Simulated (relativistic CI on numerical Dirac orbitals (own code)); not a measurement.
## Sensitivity of the levels of Og91+ to α and to the nuclear radius

Method of calculation: Dirac-Coulomb-Breit CI, separate exchange-only KLI orbitals for each configuration, derivatives by finite differences, unscaled Slater integrals, QED left out (own radial code, finite nucleus).

CI space (outside the closed core [Ne]): 3s2 3p6 3d9, 3s2 3p5 3d10, 3s 3p6 3d10, 3s2 3p6 3d8 4s, 3s2 3p6 3d8 4p, 3s2 3p6 3d8 4d, 3s2 3p6 3d7 4s2, 3s2 3p5 3d9 4s. Levels of other configurations are missing.

With x = (α/α₀)² − 1 an excitation energy changes as ω = ω₀ + qx; K = 2q/ω₀ is the relative enhancement. Terms are leading LS components, so labels can repeat. The field-shift factor is F = δν/δ⟨r²⟩ for the transition from the lowest level.

Lowest level 3s2 3p6 3d9 2D_5/2.

```csv
Level,ω₀ (cm⁻¹),q (cm⁻¹),K,F (GHz/fm²)
3s2 3p6 3d9 2D_3/2,4890232,5.135e+06,2.1,2220
3s2 3p5 3d10 2P°_3/2,10839326,5.839e+06,1.08,4250
3s2 3p6 3d8 4s 4F_9/2,34605783,-2.461e+07,-1.42,236000
3s2 3p6 3d8 4s 2F_7/2,34664442,-2.456e+07,-1.42,235000
3s2 3p6 3d8 4s 2D_5/2,34769961,-2.457e+07,-1.41,236000
3s2 3p6 3d8 4s 2D_3/2,34801781,-2.454e+07,-1.41,235000
3s2 3p6 3d8 4s 2S_1/2,35122464,-2.451e+07,-1.4,236000
3s2 3p6 3d8 4p 4D°_7/2,36358021,-2.498e+07,-1.37,71400
3s2 3p6 3d8 4p 2G°_9/2,36375892,-2.498e+07,-1.37,71200
3s2 3p6 3d8 4p 2P°_3/2,36513049,-2.495e+07,-1.37,71400
3s2 3p6 3d8 4p 2F°_5/2,36522953,-2.495e+07,-1.37,71300
3s2 3p6 3d8 4p 2P°_1/2,36859077,-2.491e+07,-1.35,71400
3s2 3p6 3d8 4s 4F_7/2,39504474,-1.943e+07,-0.984,238000
```

At this charge energies of transitions that change n are usually good to better than 1 %, and those within a shell (Δn = 0) to a few per cent.
